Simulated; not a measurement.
These are frozen-core CCSD(T)/cc-pVTZ // PBE0-D4/def2-TZVP values and carry that method's errors.

Input:
```yaml
crystal:
  periodic: [false, false, false]
  atoms:
    - { symbol: C, position_ang: [0.594145, -1.01694, -0.506664] }
    - { symbol: Si, position_ang: [1.026596, 0.682506, -0.137887] }
    - { symbol: Si, position_ang: [-1.116543, 1.328601, -0.622885] }
    - { symbol: C, position_ang: [-0.617501, -0.529564, -0.122993] }
    - { symbol: H, position_ang: [0.952372, -2.036817, -0.52804] }
    - { symbol: H, position_ang: [2.050264, 0.802873, 0.95138] }
    - { symbol: H, position_ang: [-1.374358, 1.82864, 0.798787] }
    - { symbol: H, position_ang: [-1.358298, -1.121479, 0.418129] }
basis:
  gaussian: { orbitals: cc-pVTZ }
correlation:
  method: ccsd_t
```

Output:

```
WARN dft: RAYON_NUM_THREADS=2 ignored (pool sized by the plan → 2); use --threads N
Functional definition: HF
1062 factors; integrals over basis functions are off by at most 1.1e-3 eV
mean field evaluation 1: about -17843.0172 eV, gradient 3.0e1 eV
mean field evaluation 2: about -17843.4048 eV, gradient 3.0e1 eV
mean field evaluation 4: about -17846.4563 eV, gradient 3.9e0 eV
mean field evaluation 8: about -17846.5628 eV, gradient 3.7e-1 eV
mean field evaluation 16: about -17846.5649 eV, gradient 2.7e-6 eV
mean field evaluation 32: about -17838.0233 eV, gradient 6.4e0 eV
mean field -17846.56486783 eV, -655.8491620566 hartree, gradient 2.7e-6 eV, S^2 0.000000; 0 other end points of the search recorded, 0 dependent functions left out
12 core orbitals not correlated
reference -17846.56486783 eV, -655.8491620566 hartree; 10, 10 occupied and 162, 162 virtual orbitals, 1062 factors
second order -14.86102015 eV of doubles, -0.00000000 eV of singles
cycle   1  -15.24118644 eV  change   -3.8e-1 eV  update   1.1e-1
cycle   2  -15.74558788 eV  change   -5.0e-1 eV  update   3.7e-2
cycle   3  -15.85730186 eV  change   -1.1e-1 eV  update   2.3e-2
cycle   4  -15.84770282 eV  change    9.6e-3 eV  update   7.9e-3
cycle   5  -15.84692663 eV  change    7.8e-4 eV  update   5.3e-3
cycle   6  -15.84764621 eV  change   -7.2e-4 eV  update   2.0e-3
cycle   7  -15.84705189 eV  change    5.9e-4 eV  update   8.5e-4
cycle   8  -15.84726879 eV  change   -2.2e-4 eV  update   3.3e-4
cycle   9  -15.84733555 eV  change   -6.7e-5 eV  update   1.3e-4
cycle  10  -15.84724422 eV  change    9.1e-5 eV  update   5.8e-5
cycle  11  -15.84728238 eV  change   -3.8e-5 eV  update   2.7e-5
cycle  12  -15.84729283 eV  change   -1.0e-5 eV  update   1.1e-5
perturbative correction -0.89548491 eV, -0.0329084636 hartree
Total energy: -17863.30764557 eV, -656.4644477898 hartree
```

Cost: roughly 70 core-seconds.
